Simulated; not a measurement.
Reactions of BClGeH4 (`[BH2][GeH2][Cl]`).

Program: an electronic-structure code. Geometries: PBE0-D4/def2-TZVP. ΔE: electronic, gas phase. CCSD(T)/CBS adds triple-zeta CCSD(T) − MP2 to the extrapolated MP2 energy (def2 sets, frozen cores). This one scheme is used for every species. For Ge, Se outer-core shells are correlated without core-valence functions, which leaves a few kJ/mol of doubt a bond. Scalar relativity is left out up to krypton. Each species was taken in one conformer, which may not be the lowest.

(1) Order these by ΔE at CCSD(T)/CBS, lowest first. (Estimate.)
A. `[BH2][GeH2][Cl]` + `CC(O)[SeH]` → `B[Se]C(C)O` + `[Cl][GeH3]`
B. `[BH2][GeH2][Cl]` + `C[SiH3]` → `[BH2][GeH2][CH2][SiH3]` + HCl
C. `[BH2][GeH2][Cl]` + `FC([SiH3])S` → `BSC(F)[SiH3]` + `[Cl][GeH3]`
D. `[BH2][GeH2][Cl]` + `[CH3][GeH]([NH2])[F]` → `B[NH][GeH]([CH3])[F]` + `[Cl][GeH3]`
E. `[BH2][GeH2][Cl]` + CH₃NH₂ → `C[NH][GeH2][Cl]` + BH₃
F. `[BH2][GeH2][Cl]` + H₂S → `[SH][GeH2][Cl]` + BH₃

Largest T1 diagnostic: 0.014, for `BSC(F)[SiH3]`.

Answers

(1) D (-147.1 kJ/mol), A (-120.4 kJ/mol), C (-102.5 kJ/mol), F (-50.7 kJ/mol), E (-24.3 kJ/mol), B (+80.3 kJ/mol).

Wall times of runs on species here (2 to 13 atoms): PBE0-D4/def2-TZVP relaxation (16 runs), 0.6 s to 4 min each; PBE0-D4/def2-TZVP vibrational analysis (13 runs), 1.5 s to 4.8 min each. They ran on 2 to 4 threads of various AMD EPYC, Arm Neoverse and Intel Xeon processors (where recorded). Some hosts were shared, and the program was a development build.
